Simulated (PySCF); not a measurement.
In(H)2(OH)(HOMe) (CH7InO2), SMILES CO.[InH2][OH] (of its parts, which are bonded in the computed structure), neutral, multiplicity 1.

The structure is a stationary point at B3LYP-D3(BJ)/def2-SVP. The structure was generated by enumeration; whether it is a known compound was not checked. The def2 effective core potentials stand for the cores of In; spin–orbit coupling is left out.

All values below come from PySCF with IEF-PCM-M06-2X/def2-SVP.

The values are the electrostatic part of the solvation free energy, E(continuum) − E(gas) at the gas-phase geometry, in a cavity of scaled van der Waals radii (PySCF's table); cavitation and dispersion terms are not included. A continuum can't describe solvent molecules that bind to the metal. In vacuum the orbital gap is 9.09 eV. The dipole moment in vacuum is 3.80 D.

Computed values in water (ε = 78.36), chlorobenzene (ε = 5.70), methanol (ε = 32.61):
```tsv
solvent	ε	ΔG(elec) (kcal/mol)	dipole (D)	gap (eV)
water	78.36	-10.7	4.49	9.51
chlorobenzene	5.70	-8.1	4.32	9.42
methanol	32.61	-10.4	4.47	9.50
```
